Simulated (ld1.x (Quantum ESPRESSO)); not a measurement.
# europium: excitation energies, all-electron against PAW

* Element: europium
* Generator: ld1.x (Quantum ESPRESSO) 7.5
* Type: PAW
* Functional: revPBE
* Relativity: scalar-relativistic
* Frozen core: [Kr] 4d10 4f6
* Valence charge: 11
* Reference configuration: 5s2 5p6 5d1 6s1.5 6p0.5
* Partial waves: 5s (bound): rcut 1.90, rcutus 2.15 bohr; 6s (bound): rcut 1.90, rcutus 2.15 bohr; 5p (bound): rcut 2.10, rcutus 2.40 bohr; 6p (bound): rcut 2.10, rcutus 2.40 bohr; 5d (bound): rcut 2.65, rcutus 3.00 bohr; 5d channel at 1.15 Ry: rcut 2.65, rcutus 3.00 bohr
* Local potential: all-electron potential smoothed inside 2.60 bohr (lloc = -1)
* Core correction: Bessel-smoothed model core inside 1.55 bohr
* Augmentation charge: BESSEL, radius 2.05 bohr

Energies are relative to the spin-unpolarised reference configuration 5s2 5p6 5d1 6s1.5 6p0.5; without spin polarisation the order of configurations can differ from experiment.

Its overlap operator is not positive definite in a basis up to 400 Ry (lowest eigenvalue s -0.07, d -0.27), so the file is unfit for use: the generalised eigenproblem breaks down once the basis is large enough, and its test numbers describe a broken file.

```json
{"valence configuration": "5s2 5p6 5d1 6s2 6p0", "charge": "0", "ΔE all-electron (eV)": "-1.365", "error AE − PS (meV)": "+0.8"}
{"valence configuration": "5s2 5p6 5d1 6s1 6p0", "charge": "+1", "ΔE all-electron (eV)": "5.109", "error AE − PS (meV)": "-1.8"}
{"valence configuration": "5s2 5p6 5d1 6s0 6p0", "charge": "+2", "ΔE all-electron (eV)": "16.904", "error AE − PS (meV)": "-4.2"}
{"valence configuration": "5s2 5p6 5d1.5 6s1.5 6p0", "charge": "0", "ΔE all-electron (eV)": "-0.609", "error AE − PS (meV)": "-2.3"}
{"valence configuration": "5s2 5p6 5d2 6s0 6p0", "charge": "+1", "ΔE all-electron (eV)": "5.997", "error AE − PS (meV)": "+1.6"}
{"valence configuration": "5s2 5p6 5d1 6s1.5 6p0", "charge": "+0.5", "ΔE all-electron (eV)": "1.244", "error AE − PS (meV)": "-0.4"}
{"valence configuration": "5s2 5p6 5d1 6s0 6p1", "charge": "+1", "ΔE all-electron (eV)": "8.546", "error AE − PS (meV)": "+9.5"}
```

Levels in the configuration 5s2 5p6 5d1 6s1 6p0:

| level | all-electron (eV) | pseudo (eV) |
| --- | --- | --- |
| 5s | -54.463 | -54.474 |
| 5p | -32.873 | -32.886 |
| 5d | -8.384 | -8.390 |
| 6s | -9.034 | -9.035 |

The ghost test of this file was not conclusive.

The calculation behind this took 2.4 s (wall time) on one thread (processor not recorded).
